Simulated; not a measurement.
All-electron atom: Be in [He] 2s2 (the NIST ground configuration). All-electron calculation, Dirac Kohn-Sham, PBE, spin-unpolarised, spherical densities, finite nucleus; Fermi nuclear charge, rms radius 2.519 fm. Program: a radial shooting solver on a logarithmic mesh with Libxc functionals.

Radial electron density D(r) = 4 pi r^2 rho(r):

```
   r/bohr * D(r) (the largest magnitude, 3.92, reaches the edge; | marks zero)
  0.02162 | *
  0.02684 |   *
  0.03357 |    *
  0.04167 |       *
  0.05171 |          *
   0.0647 |               *
   0.0803 |                    *
  0.09966 |                           *
   0.1237 |                                   *
   0.1547 |                                           *
    0.192 |                                                  *
   0.2383 |                                                      *
   0.2958 |                                                      *
   0.3701 |                                                *
   0.4593 |                                      *
     0.57 |                          *
   0.7075 |               *
   0.8851 |        *
    1.099 |      *
    1.363 |       *
    1.706 |          *
    2.117 |          *
    2.627 |         *
    3.261 |     *
    4.079 |  *
    5.063 |*
    6.284 *
    7.799 *
    9.757 *
```

D(r) has 2 maxima, at r = 0.262, 2.03 bohr, and minima at 1.10 bohr, inside which lie 2.06 electrons.

The run behind this took 0.03 s of wall time on one thread (processor not recorded).
